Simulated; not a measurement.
Species: neutral erbium. Configuration: [Kr] 4d10 4f12 5s2 5p4 6s2 7s2 (not the ground configuration).

Calculated with a radial shooting solver on a logarithmic mesh with Libxc functionals: Dirac Kohn-Sham, PBE, spin-unpolarised, spherical densities, finite nucleus; open shells fill j = l - 1/2 first; Fermi nuclear charge, rms radius 5.2516 fm.

Energy parts (eV):
total: -356363.34
kinetic: 393258.83
electron-nucleus: -880640.99
Hartree: 138599.89
exchange-correlation: -7581.07

Orbitals (lengths in bohr, moments of r in powers of bohr):
orbital  occ.  eigenvalue (eV)      <r>      <r^2>
1s1/2       2        -57311.73  0.02037  0.0005680
2s1/2       2        -9637.080  0.08590   0.008776
2p1/2       2        -9181.086  0.07147   0.006329
2p3/2       4        -8264.163  0.07874   0.007548
3s1/2       2        -2171.723   0.2249    0.05793
3p1/2       2        -1971.369   0.2146    0.05361
3p3/2       4        -1778.768   0.2283    0.06045
3d3/2       4        -1435.762   0.2012    0.04762
3d5/2       6        -1393.661   0.2055    0.04952
4s1/2       2        -441.7528   0.5084     0.2921
4p1/2       2        -361.6669   0.5176     0.3052
4p3/2       4        -318.4334   0.5491     0.3433
4d3/2       4        -186.5787   0.5781     0.3884
4d5/2       6        -178.7334   0.5893     0.4035
5s1/2       2         -68.2538    1.232      1.706
5p1/2       2         -46.0016    1.370      2.126
5p3/2       2         -40.1512    1.465      2.431
4f5/2       6         -20.4148   0.7827     0.8044
4f7/2       6         -19.3069   0.7968     0.8364
6s1/2       2         -10.9389    3.111      10.86
7s1/2       2          -2.1554    7.518      62.58

The highest occupied level is 7s1/2 at -2.155 eV. The electron density at the nucleus is 8.729e+05 e/bohr^3. Summed over all electrons, <r^2> = 176.8 bohr^2, which gives a Langevin (diamagnetic) susceptibility term of -140 x 10^-6 cm^3/mol. The density falls to 0.001 e/bohr^3 at r = 4.85 bohr.

The calculation behind this took 0.18 s of wall time on one thread (processor not recorded).
